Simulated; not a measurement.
Reaction (redistribution): `B[Si](O)(F)Cl` + `C=C([SiH3])C[SiH3]` → `BC(=C)C[SiH3]` + `O[Si](F)([SiH3])Cl`

Program: an electronic-structure code. Geometries: PBE0-D4/def2-TZVP. ΔE: electronic, gas phase. CCSD(T)/CBS is the MP2 limit (def2-TZVPP, def2-QZVPP) plus CCSD(T) − MP2 in def2-TZVPP, frozen cores. Functionals use def2-TZVPP. B3LYP here is the variant with VWN-RPA as its local correlation; programs differ in this. HSE06 is defined as in plane-wave codes. One conformer a species, not always the lowest.

`B[Si](O)(F)Cl`:

```xyz
8

B     0.013   -0.823   -1.283
Si    0.186    0.145    0.451
O    -1.245    0.677    1.005
F     0.905   -0.683    1.607
Cl    1.454    1.712    0.032
H     0.781   -1.687   -1.577
H    -0.811   -0.488   -2.076
H    -1.283    1.146    1.841
```

`C=C([SiH3])C[SiH3]`:

Cartesian coordinates in Å:
```
C 1.080 1.322 -0.830
C 0.294 0.685 0.040
Si -1.351 1.445 0.505
C 0.686 -0.625 0.658
Si 0.067 -2.085 -0.366
H 0.784 2.257 -1.292
H 2.056 0.931 -1.113
H -1.375 1.727 1.967
H -1.545 2.709 -0.251
H -2.476 0.514 0.217
H 1.776 -0.715 0.727
H 0.291 -0.728 1.674
H 0.737 -2.073 -1.692
H -1.403 -1.997 -0.569
H 0.380 -3.366 0.326
```

`BC(=C)C[SiH3]`:

Z-matrix (Å, degrees):
```
C
Si 1 1.884
C 1 1.500 2 110.3
H 1 1.094 2 107.6 3 -121.0
H 1 1.095 2 108.2 3 122.9
H 2 1.488 1 111.0 3 173.9
H 2 1.488 1 109.8 3 53.4
H 2 1.487 1 109.5 3 -65.7
C 3 1.344 1 121.5 2 99.0
B 3 1.542 1 121.2 2 -80.4
H 9 1.089 3 122.6 1 2.1
H 9 1.084 3 120.6 1 -178.1
H 10 1.197 3 119.2 1 177.8
H 10 1.198 3 121.3 1 -3.2
```

`O[Si](F)([SiH3])Cl`:

Z-matrix (Å, degrees):
```
Si
F 1 1.594
Si 1 2.329 2 110.8
O 1 1.624 2 110.0 3 120.9
Cl 1 2.053 2 105.1 3 -120.6
H 3 1.485 1 108.6 2 -56.8
H 3 1.485 1 109.8 2 63.3
H 3 1.484 1 108.7 2 -176.3
H 4 0.960 1 119.7 2 70.6
```

| level | ΔE (kJ/mol) | difference from CCSD(T)/CBS |
| --- | --- | --- |
| LDA (SPW92) | -56.1 | -12.1 |
| B97M-V | -49.4 | -5.4 |
| B3LYP-D4 | -46.7 | -2.7 |
| HSE06-D4 | -49.9 | -5.9 |
| HSE06 | -51.2 | -7.2 |
| HF/def2-SVP | -38.9 | 5.1 |
| MP2/def2-SVP | -42.8 | 1.2 |
| CCSD/def2-SVP | -41.0 | 3.0 |
| HF/def2-QZVPP | -40.8 | 3.2 |
| HF/CBS(def2) | -40.8 | 3.2 |
| CCSD(T)/CBS | -44.0 | 0 |

Largest T1 diagnostic among the species: 0.012.

From BLYP to BHLYP (50 % exact exchange), in def2-TZVPP and without D4, ΔE moves by +4.8 kJ/mol. Leaving LDA and LC-ωPBE aside and taking each functional with its dispersion term where it has one, the values, not all of them listed here, spread over 8.1 kJ/mol, from PBE-D4 to ωB97M-V.

CCSD(T)/CBS has its own doubt, a few kJ/mol and more with outer-core shells, so smaller differences from it don't rank the levels.

Wall times of runs on species here (8 to 15 atoms): PBE-D4/def2-TZVPP single point (4 runs), 1.6 to 4 s each; PBE0-D4/def2-TZVPP single point (4 runs), 2.1 to 5.5 s each; B3LYP-D4/def2-TZVPP single point (4 runs), 3.3 to 8.5 s each; wB97M-V/def2-TZVPP single point (4 runs), 6.5 to 16 s each; PBE0-D4/def2-TZVP relaxation (4 runs), 25 s to 3.1 min each; PBE0-D4/def2-TZVP vibrational analysis (4 runs), 81 s to 4.7 min each. They ran on 2 to 4 threads of various Arm Neoverse and Intel Xeon processors. The hosts were shared, so the times are rough. The program was a development build.
